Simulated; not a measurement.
Reaction (substitution at a C–Zn bond): `[CH3][Zn][Br]` + `[OH][Ge][OH]` → `C[O][Ge][OH]` + `[ZnH][Br]`

Isolated molecules relaxed with PBE0-D4/def2-TZVP; ΔE leaves out vibrations. CCSD(T)/CBS adds triple-zeta CCSD(T) − MP2 to the extrapolated MP2 energy (def2 sets, frozen cores). For Br, Ge outer-core shells are correlated without core-valence functions, which leaves a few kJ/mol of doubt a bond. Scalar relativity is left out up to krypton. Each species was taken in one conformer, which may not be the lowest.

| level | ΔE (eV) |
| --- | --- |
| CCSD/def2-TZVPP | 0.80 |
| MP2/def2-QZVPP | 0.95 |

(1) What does CCSD(T)/CBS give? (An estimate is asked.)

Largest T1 diagnostic among the species: 0.015.

Answers

(1) Computed: +0.86 eV. The listed levels differ from it by -0.06, 0.09 eV.

In def2-TZVPP, CCSD(T) changes the Hartree–Fock value by +0.14 eV (the triples alone add +0.01 eV) and MP2 by +0.25 eV. The D4 term adds −0.04 eV with B3LYP and −0.02 eV with PBE0; it sums over pairs of atoms, weighted by their polarisabilities, and B3LYP, whose exchange is more repulsive, gets the larger term.

B3LYP here is the variant with VWN-RPA as its local correlation; programs differ in this.

Wall times of runs on species here (3 to 8 atoms): PBE0-D4/def2-TZVPP single point (4 runs), 1.4 to 3.2 s each; PBE0-D4/def2-TZVP vibrational analysis (2 runs), 34 to 59 s each. They ran on 2 to 4 threads of AMD EPYC 7R13 or Arm Neoverse V1 (where recorded). Some hosts were shared with other jobs. The program was a development build.
